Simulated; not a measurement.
`C[O][Mg][O][SiH3]` + `[NH2][Al]([NH2])[SH]` → `C[O][Mg][SH]` + `[NH2][Al]([NH2])[O][SiH3]`  (redistribution)

Program: an electronic-structure code. Geometries: PBE0-D4/def2-TZVP. ΔE: electronic, gas phase. CBS: MP2 limit from def2 TZ/QZ plus the TZ coupled-cluster correction, frozen cores. Functionals use def2-TZVPP. For Mg outer-core shells are correlated without core-valence functions, which leaves a few kJ/mol of doubt a bond. One conformer a species, not always the lowest.

`C[O][Mg][O][SiH3]`:

Cartesian coordinates in Å:
```
C -2.266 -1.865 -1.439
O -1.310 -1.081 -0.833
Mg -0.099 -0.078 -0.060
O 1.139 0.944 0.728
Si 2.261 1.860 1.435
H -2.272 -2.886 -1.031
H -3.276 -1.455 -1.300
H -2.096 -1.949 -2.521
H 3.217 2.420 0.434
H 1.645 3.011 2.160
H 3.056 1.078 2.427
```

`[NH2][Al]([NH2])[SH]`:

Cartesian coordinates in Å:
```
N -0.497 -0.092 -1.474
Al 0.107 0.130 0.170
N -0.368 -0.945 1.485
S 1.480 1.769 0.645
H -0.362 0.559 -2.229
H -1.045 -0.876 -1.786
H 0.039 -0.926 2.405
H -1.082 -1.652 1.433
H 1.728 2.032 -0.649
```

`C[O][Mg][SH]`:

Cartesian coordinates in Å:
```
C -0.883 -0.837 1.302
O -0.096 -0.217 0.357
Mg 0.908 0.571 -0.847
S 2.234 1.591 -2.401
H -1.629 -0.149 1.724
H -1.431 -1.690 0.878
H -0.285 -1.220 2.141
H 1.181 1.951 -3.155
```

`[NH2][Al]([NH2])[O][SiH3]`:

Cartesian coordinates in Å:
```
N -1.131 1.664 -1.114
Al -0.299 0.146 -0.787
N -0.068 -1.081 -2.030
O 0.295 -0.141 0.763
Si 0.859 -0.418 2.251
H -1.524 1.939 -1.998
H -1.279 2.383 -0.427
H -0.379 -1.015 -2.984
H 0.400 -1.958 -1.874
H -0.036 0.192 3.273
H 0.944 -1.880 2.517
H 2.219 0.168 2.410
```

| level | ΔE (eV) |
| --- | --- |
| PBE-QIDH | -0.30 |
| revPBE | -0.27 |

Problem. What does CCSD(T)/CBS give? (Estimate.)

Solution. The calculation gave: -0.25 eV. The listed levels differ from it by -0.05, -0.02 eV.

Largest T1 diagnostic among the species: 0.011.

From BLYP to BHLYP (50 % exact exchange), in def2-TZVPP and without D4, ΔE moves by −0.06 eV. In def2-TZVPP, CCSD(T) changes the Hartree–Fock value by +0.13 eV (the triples alone add +0.02 eV) and MP2 changes it by +0.16 eV. Leaving LDA and LC-ωPBE aside and taking each functional with its dispersion term where it has one, the values, not all of them listed here, spread over 0.12 eV, from BHLYP-D4 to revPBE-D4.

CCSD(T)/CBS has its own doubt, a few kJ/mol and more with outer-core shells, so smaller differences from it don't rank the levels.

Wall-clock times of runs on species here (8 to 12 atoms): revPBE-D4/def2-TZVPP single point (4 runs), 1.1 to 2.4 s each; PBE-D4/def2-TZVPP single point (4 runs), 1.4 to 3.1 s each; PBE0-D4/def2-TZVPP single point (4 runs), 1.5 to 3.6 s each; BHLYP-D4/def2-TZVPP single point (4 runs), 1.6 to 3.7 s each; CCSD(T)/def2-TZVPP single point (4 runs), 23 s to 4 min each; PBE0-D4/def2-TZVP vibrational analysis (4 runs), 52 s to 2.8 min each. They ran on 2 to 4 threads of Arm Neoverse V1 or Arm Neoverse V2 (where recorded). Some hosts were shared with other jobs. The program was a development build.
